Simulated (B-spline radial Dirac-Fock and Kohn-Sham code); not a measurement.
**Binding energies of Rf³⁺ at several levels of theory**

System: Rf³⁺, [Rn] 5f14 7s1 (predicted ground configuration).

The density-functional columns are spherical, spin-unpolarised Dirac-Kohn-Sham results without Breit or QED terms: −ε is minus the orbital energy of the initial state and ΔSCF the difference of two total energies. The reference in the last column comes from multi-electron Dirac-Fock with separately optimised hole states, Breit and Lamb-shift corrections added in first order. All numbers are from a radial atomic solver, in eV; a selection of levels is shown. The Kohn-Sham columns are given as differences from the reference. For the 1s level of heavy atoms much of the gap between ΔSCF and the reference is the Breit and QED part, -1144.5 eV here; for other levels the error of the functional can be larger.

| level | PBE −ε − DF | PBE ΔSCF − DF | LDA −ε − DF | LDA ΔSCF − DF | Dirac-Fock |
| --- | --- | --- | --- | --- | --- |
| 1s | +314.1 | +1276.1 | +203.2 | +1160.7 | 156835.3 |
| 2s | -159.4 | +27.9 | -179.2 | +8.5 | 31012.7 |
| 2p1/2 | -64.6 | +187.9 | -75.3 | +177.3 | 30008.5 |
| 2p3/2 | -154.9 | +21.5 | -157.9 | +18.7 | 22907.2 |
| 3s | -125.5 | -69.7 | -130.7 | -74.8 | 8227.7 |
| 3p1/2 | -96.1 | -34.4 | -98.6 | -36.8 | 7766.8 |
| 3p3/2 | -105.0 | -55.7 | -105.6 | -56.1 | 6066.7 |
| 3d3/2 | -79.4 | -18.8 | -79.1 | -18.5 | 5364.1 |
| 3d5/2 | -84.2 | -27.4 | -83.8 | -27.0 | 5051.4 |
| 4s | -77.2 | -53.3 | -79.4 | -55.4 | 2305.0 |
| 4p1/2 | -65.3 | -40.9 | -66.2 | -41.8 | 2088.2 |
| 4p3/2 | -64.1 | -43.1 | -64.7 | -43.7 | 1614.9 |
| 4d3/2 | -48.5 | -26.9 | -48.4 | -26.8 | 1277.8 |
| 4d5/2 | -48.2 | -27.5 | -48.1 | -27.3 | 1195.9 |
| 4f5/2 | -26.8 | -4.4 | -26.2 | -3.8 | 750.8 |
| 4f7/2 | -27.4 | -5.4 | -26.8 | -4.7 | 728.2 |
| 5s | -33.3 | -20.9 | -32.9 | -20.5 | 581.9 |
| 5p1/2 | -27.4 | -15.2 | -26.7 | -14.5 | 488.9 |
| 5p3/2 | -29.5 | -18.3 | -29.6 | -18.4 | 364.6 |
| 5d3/2 | -19.8 | -9.1 | -19.6 | -9.0 | 227.7 |
| 5d5/2 | -19.8 | -9.3 | -19.7 | -9.3 | 209.3 |
| 5f5/2 | -6.4 | +2.7 | -6.2 | +3.0 | 53.58 |
| 5f7/2 | -6.5 | +2.4 | -6.3 | +2.7 | 50.68 |
| 6p1/2 | -7.2 | +0.5 | -6.7 | +1.0 | 84.89 |
| 6p3/2 | -5.9 | +0.9 | -5.5 | +1.3 | 62.66 |
| 7s | -2.6 | +1.4 | -2.2 | +1.7 | 30.54 |

For the outermost level NIST gives 31.87 ± 0.04 eV (theoretical); the differences from it are PBE −ε -3.94, PBE ΔSCF +0.08, LDA −ε -3.52, LDA ΔSCF +0.39, Dirac-Fock -1.33 eV.

Values without a named source are computed, but for edge energies of neutral atoms, which are taken from tables.
